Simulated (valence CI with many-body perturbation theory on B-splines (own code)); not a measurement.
# No XX: electric-dipole lines

Level of theory: relativistic CI+MBPT: five valence electrons over a frozen Dirac-Fock core [Xe] 4f14 5d10, radial functions for each j: 7 s, 7 p, 7 d, 7 f, 4 g, 2 h, with the one-electron correlation potential Σ1, the two-electron term Σ2, the three-electron term Σ3, Breit, model QED; selected CI, second order for the rest, scaled by the run's own slope (own B-spline code, finite nucleus).

No measured spectrum was set against this ion. As an estimate, terms of the open shell hold to a few per cent of their energy, and close levels can change places; configurations with another count of f electrons can be misplaced by thousands of cm⁻¹. Among the levels kept, up to 1200 cm⁻¹ of a level comes from second order outside the variational space, and about a tenth of that is noise between levels of different J, which matters for small intervals.

Lines 101 to 150 of 553 in falling wavelength, among levels below 296200 cm⁻¹, chosen from the strongest by gf and those to the six lowest levels. Wavelengths and rates use the calculated energies, so an error of 2000 cm⁻¹ moves a line at 519.7 Å by 1 % and its rate by three times that or more. Electric multipoles are in the length gauge, E1 and E2 with the static RPA response of the core. Weak lines are less certain than strong ones. Lines between different terms over intervals too small for the method are left out, as are lines whose strength nearly cancels. Where a level lies close to another of its J and parity, the split of strength between their lines is uncertain. The highest levels of a list are the least certain.

Levels are named by their leading jj configuration (3d3/2^4 stands for four electrons in 3d with j = 3/2), which in mixed levels can hold well under half, so a name can repeat and another be missing. Letters in brackets count levels of one name in rising energy.

```
λ vac (Å)                            Upper                            Lower   A (s⁻¹)  log gf  Branch %
    519.7   (5f5/2^2 5f7/2^2 6s) J=9/2 [g]   (5f5/2 5f7/2^2 6s^2) J=7/2 [a]  1.00e+07   -2.39      30.6
    519.2   (5f5/2^2 5f7/2^2 6s) J=9/2 [c]   (5f5/2^2 5f7/2 6s^2) J=7/2 [b]  9.39e+06   -2.42      28.5
    518.8    (5f5/2 5f7/2^3 6s) J=13/2 [b]  (5f5/2 5f7/2^2 6s^2) J=13/2 [b]  3.25e+06   -2.74       1.7
    518.1     (5f5/2^3 5f7/2 6s) J=7/2 [d]   (5f5/2^2 5f7/2 6s^2) J=7/2 [b]  1.41e+07   -2.34      22.0
    517.5    (5f5/2 5f7/2^3 6s) J=15/2 [b]            (5f7/2^3 6s^2) J=15/2  3.31e+06   -2.67       3.8
    517.5   (5f5/2^2 5f7/2^2 6s) J=9/2 [k]  (5f5/2 5f7/2^2 6s^2) J=11/2 [b]  3.42e+06   -2.86       1.2
    517.1   (5f5/2^2 5f7/2^2 6s) J=7/2 [k]   (5f5/2 5f7/2^2 6s^2) J=5/2 [b]  4.26e+06   -2.86       0.7
    515.0   (5f5/2^2 5f7/2^2 6s) J=9/2 [l]   (5f5/2 5f7/2^2 6s^2) J=7/2 [b]  3.91e+06   -2.81       1.3
    514.7  (5f5/2^2 5f7/2^2 6s) J=11/2 [j]  (5f5/2 5f7/2^2 6s^2) J=11/2 [b]  4.48e+06   -2.67       5.7
    514.6   (5f5/2^2 5f7/2^2 6s) J=9/2 [m]       (5f5/2^2 6s^2 6p1/2) J=9/2  2.80e+06   -2.95       5.1
    514.4   (5f5/2^2 5f7/2^2 6s) J=9/2 [p]             (5f7/2^3 6s^2) J=9/2  3.11e+06   -2.91       1.6
    514.1     (5f5/2^3 5f7/2 6s) J=5/2 [a]             (5f5/2^3 6s^2) J=3/2  4.54e+06   -2.97      37.3
    513.8   (5f5/2^2 5f7/2^2 6s) J=5/2 [k]   (5f5/2 5f7/2^2 6s^2) J=3/2 [b]  6.16e+06   -2.84       7.6
    513.4  (5f5/2^2 5f7/2^2 6s) J=11/2 [i]   (5f5/2 5f7/2^2 6s^2) J=9/2 [b]  5.64e+06   -2.57       1.4
    513.1     (5f5/2^3 5f7/2 6s) J=7/2 [c]             (5f5/2^3 6s^2) J=5/2  8.83e+05   -3.55       7.3
    512.4   (5f5/2^2 5f7/2^2 6s) J=7/2 [b]   (5f5/2^2 5f7/2 6s^2) J=7/2 [b]  7.72e+06   -2.61      30.0
    511.0     (5f5/2^3 6s 6p1/2) J=9/2 [b]   (5f5/2 5f7/2^2 6s^2) J=7/2 [a]  4.54e+06   -2.75       0.3
    510.9   (5f5/2^2 5f7/2^2 6s) J=9/2 [k]   (5f5/2 5f7/2^2 6s^2) J=9/2 [b]  5.16e+06   -2.69       1.8
    510.9  (5f5/2^2 5f7/2^2 6s) J=15/2 [f]      (5f5/2 5f7/2^2 6s^2) J=17/2  1.48e+07   -2.03      46.8
    509.9     (5f5/2 5f7/2^3 6s) J=7/2 [a]   (5f5/2 5f7/2^2 6s^2) J=7/2 [b]  4.56e+06   -2.85      11.1
    509.8   (5f5/2^2 5f7/2^2 6s) J=5/2 [l]   (5f5/2 5f7/2^2 6s^2) J=5/2 [b]  6.10e+06   -2.85       2.1
    509.5   (5f5/2^2 5f7/2^2 6s) J=9/2 [e]   (5f5/2^2 5f7/2 6s^2) J=9/2 [b]  2.86e+06   -2.95       8.3
    508.9    (5f5/2 5f7/2^3 6s) J=13/2 [b]  (5f5/2 5f7/2^2 6s^2) J=11/2 [b]  8.93e+06   -2.31       4.8
    507.6   (5f5/2^2 5f7/2^2 6s) J=9/2 [h]   (5f5/2 5f7/2^2 6s^2) J=7/2 [a]  3.26e+06   -2.90       2.1
    507.5    (5f5/2^3 5f7/2 6s) J=13/2 [c]      (5f5/2^2 5f7/2 6s^2) J=13/2  4.52e+05   -3.61       4.4
    506.1     (5f5/2^3 5f7/2 6s) J=3/2 [b]             (5f5/2^3 6s^2) J=5/2  7.01e+06   -2.97      33.1
    505.7    (5f5/2^3 5f7/2 6s) J=15/2 [c]      (5f5/2^2 5f7/2 6s^2) J=13/2  3.79e+05   -3.63       6.1
    505.5  (5f5/2^2 5f7/2^2 6s) J=11/2 [h]  (5f5/2 5f7/2^2 6s^2) J=11/2 [a]  4.39e+06   -2.70       5.7
    505.5  (5f5/2^2 5f7/2^2 6s) J=13/2 [f]  (5f5/2 5f7/2^2 6s^2) J=11/2 [a]  2.42e+06   -2.89       2.4
    505.3     (5f5/2^3 5f7/2 6s) J=5/2 [c]             (5f5/2^3 6s^2) J=5/2  9.05e+06   -2.68      46.3
    504.2   (5f5/2^2 5f7/2^2 6s) J=9/2 [m]   (5f5/2 5f7/2^2 6s^2) J=9/2 [b]  6.59e+06   -2.60      12.1
    503.2        (5f5/2 5f7/2^3 6s) J=17/2      (5f5/2 5f7/2^2 6s^2) J=17/2  4.79e+06   -2.49      28.2
    502.6   (5f5/2^2 5f7/2^2 6s) J=9/2 [f]   (5f5/2^2 5f7/2 6s^2) J=9/2 [b]  3.26e+06   -2.91       2.7
    500.9  (5f5/2^2 5f7/2^2 6s) J=11/2 [g]   (5f5/2 5f7/2^2 6s^2) J=9/2 [a]  9.18e+06   -2.38       5.1
    500.8   (5f5/2^2 5f7/2^2 6s) J=9/2 [i]   (5f5/2 5f7/2^2 6s^2) J=7/2 [a]  7.11e+06   -2.57       0.6
    500.0  (5f5/2^2 5f7/2^2 6s) J=11/2 [k]  (5f5/2 5f7/2^2 6s^2) J=11/2 [b]  5.46e+06   -2.61       7.3
    500.0  (5f5/2^2 5f7/2^2 6s) J=17/2 [d]      (5f5/2 5f7/2^2 6s^2) J=15/2  1.89e+06   -2.89      21.3
    499.9     (5f5/2^3 5f7/2 6s) J=7/2 [d]   (5f5/2^2 5f7/2 6s^2) J=7/2 [a]  5.00e+06   -2.82       7.8
    499.6     (5f5/2^3 5f7/2 6s) J=5/2 [d]             (5f5/2^3 6s^2) J=5/2  5.39e+05   -3.92       1.4
    499.6     (5f5/2^3 6s 6p1/2) J=9/2 [a]   (5f5/2^2 5f7/2 6s^2) J=9/2 [a]  2.48e+06   -3.03       0.5
    499.6   (5f5/2^2 5f7/2^2 6s) J=9/2 [j]   (5f5/2 5f7/2^2 6s^2) J=7/2 [a]  4.17e+06   -2.81       6.0
    499.3   (5f5/2^2 5f7/2^2 6s) J=7/2 [a]   (5f5/2^2 5f7/2 6s^2) J=5/2 [a]  4.64e+06   -2.86      27.1
    498.7   (5f5/2^2 5f7/2^2 6s) J=5/2 [l]   (5f5/2 5f7/2^2 6s^2) J=3/2 [b]  5.77e+06   -2.89       2.0
    497.4   (5f5/2^2 5f7/2^2 6s) J=5/2 [a]   (5f5/2^2 5f7/2 6s^2) J=5/2 [a]  1.04e+07   -2.64      34.8
    497.1    (5f5/2 5f7/2^3 6s) J=11/2 [a]  (5f5/2 5f7/2^2 6s^2) J=11/2 [b]  3.17e+06   -2.85       9.2
    495.4   (5f5/2^2 5f7/2^2 6s) J=9/2 [j]   (5f5/2 5f7/2^2 6s^2) J=9/2 [a]  3.89e+06   -2.84       5.6
    495.2   (5f5/2^2 5f7/2^2 6s) J=9/2 [n]   (5f5/2 5f7/2^2 6s^2) J=7/2 [b]  9.64e+06   -2.45       9.2
    494.4   (5f5/2^2 5f7/2^2 6s) J=9/2 [f]  (5f5/2^2 5f7/2 6s^2) J=11/2 [b]  3.62e+06   -2.88       3.0
    493.8   (5f5/2^2 5f7/2^2 6s) J=5/2 [d]   (5f5/2^2 5f7/2 6s^2) J=7/2 [b]  1.18e+07   -2.59      20.6
    492.4   (5f5/2^2 5f7/2^2 6s) J=5/2 [j]   (5f5/2 5f7/2^2 6s^2) J=5/2 [a]  1.55e+07   -2.47       5.0
```

Cost: the calculation behind this took 29 min (wall time) on one thread of Intel Xeon at 2.3 GHz. The host was shared, so the time is rough.
